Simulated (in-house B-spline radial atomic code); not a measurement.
Whole-atom quantities along the 116-electron series, configuration [Rn] 5f14 6d10 7s2 7p4. Computed with an all-electron radial atomic-structure program (B-spline basis): non-relativistic Hartree-Fock, average of the configuration, point nuclei.

For ions that NIST doesn't list, the configuration is carried over from the isoelectronic series.

This level leaves out relativity, spin-orbit splitting included, which matters for heavy ions.

| ion | Z | E/Z² (Eh) | Σ<r²> (bohr²) | n(0)/Z³ (bohr⁻³) | Lamb diamagnetic shielding (ppm) | repulsion over attraction |
| --- | --- | --- | --- | --- | --- | --- |
| Lv | 116 | -3.3061 | 108.55 | 0.72725 | 16117.1 | 0.15525 |
| Ts+ | 117 | -3.3165 | 93.594 | 0.72746 | 16297.2 | 0.15473 |
| Og2+ | 118 | -3.3269 | 83.468 | 0.72766 | 16476.7 | 0.15416 |

Time and hardware: 3 timed runs behind this needed 0.13 to 0.14 s of wall time each, on one thread (processor not recorded).
